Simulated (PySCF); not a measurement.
Substituent effects on chemical shifts

Parent skeleton `[SiH3:1][GeH3:2]`; one hydrogen on atom 1 is replaced by X. Hydrogens on one atom are averaged.

[PySCF 2.14.0 with density-fitted response routines: PBE0-D3(BJ)/def2-SVP structure; PBE0/pcSseg-1 with gauge-including orbitals; one averaged value for each set of equivalent atoms; no solvent; a single conformation; non-relativistic]

Scale: $^{29}$Si (σ = 351.99 ppm), $^{1}$H (σ = 31.27 ppm) vs TMS; GeMe4 for $^{73}$Ge (σ = 1330.28 ppm) (reference shieldings calculated alike).

Parent (X = H): Si1 -102.0, Ge2 -347.4, H(Si1) 3.68, H(Ge2) 3.54 ppm. Effects are Δδ = δ(X) − δ(H), positive for deshielding.

Task: Give Δδ (ppm) for X = CHO, iPr, ethynyl, OCH3, cPent, CH2F.

Result: 
| X | SMILES | Si1 | Ge2 | H(Si1) | H(Ge2) |
| --- | --- | --- | --- | --- | --- |
| CHO | O=C[SiH2][GeH3] | +36.6 | -5.4 | +0.74 | +0.00 |
| iPr | CC(C)[SiH2][GeH3] | +52.7 | -21.8 | +0.35 | -0.10 |
| ethynyl | C#C[SiH2][GeH3] | +11.2 | +11.5 | +0.69 | +0.06 |
| OCH3 | CO[SiH2][GeH3] | +92.1 | -1.6 | +1.55 | -0.06 |
| cPent | [GeH3][SiH2]C1CCCC1 | +46.9 | -2.2 | +0.26 | -0.06 |
| CH2F | FC[SiH2][GeH3] | +47.3 | -4.7 | +0.50 | +0.01 |

Task: Which position responds most, and to which substituents?

Result: Si1: from +11.2 ppm with ethynyl to +92.1 ppm with OCH3.

Time and hardware: 7 timed runs behind this (PBE0/pcSseg-1 NMR shielding; inputs of 8 to 21 atoms) needed 10 s to 1.7 min of wall time each (median 12 s), on one thread (processor not recorded).
